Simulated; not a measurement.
Isoelectronic series with 24 electrons, all held in the configuration [Ar] 3d5 4s1, which need not be the ground one along the series. All-electron calculation, scalar-relativistic Kohn-Sham, r2SCAN, spin-polarised, spherical densities, finite nucleus; open shells are filled with parallel spins first (spin-orbit coupling, left out, can overturn this in heavy ions); meta-GGA in the generalised Kohn-Sham scheme; Fermi nuclear charge, rms radius of each element as measured or else 0.836 A^(1/3) + 0.57 fm. Program: a radial shooting solver on a logarithmic mesh with Libxc functionals. Total energies (hartree) and orbital eigenvalues (eV):

Cr: E (hartree) -1050.95919; 3d up -3.8709; 4s up -4.7194
Ge8+: E (hartree) -2073.31709; 3d up -215.5209; 4s up -130.1484
Zr16+: E (hartree) -3469.90579; 3d up -635.6269; 4s up -375.8495
Cd24+: E (hartree) -5252.70505; 3d up -1253.024; 4s up -738.9382
Ba32+: E (hartree) -7439.0219; 3d up -2066.888; 4s up -1222.950
Gd40+: E (hartree) -10051.6755; 3d up -3077.991; 4s up -1833.758
Hf48+: E (hartree) -13120.4783; 3d up -4287.837; 4s up -2579.556
Hg56+: E (hartree) -16684.4294; 3d up -5698.435; 4s up -3471.431
Ra64+: E (hartree) -20794.7518; 3d up -7312.222; 4s up -4524.328
Cm72+: E (hartree) -25521.9008; 3d up -9131.993; 4s up -5758.977
Rf80+: E (hartree) -30962.3563; 3d up -11160.89; 4s up -7204.266
Cn88+: E (hartree) -37255.8930; 3d up -13402.32; 4s up -8902.033

3d up drops below 4s up between Cr and Ge8+.

Time and hardware: 12 timed runs behind this needed 0.15 to 0.21 s of wall time each (median 0.16 s), on one thread (processor not recorded).
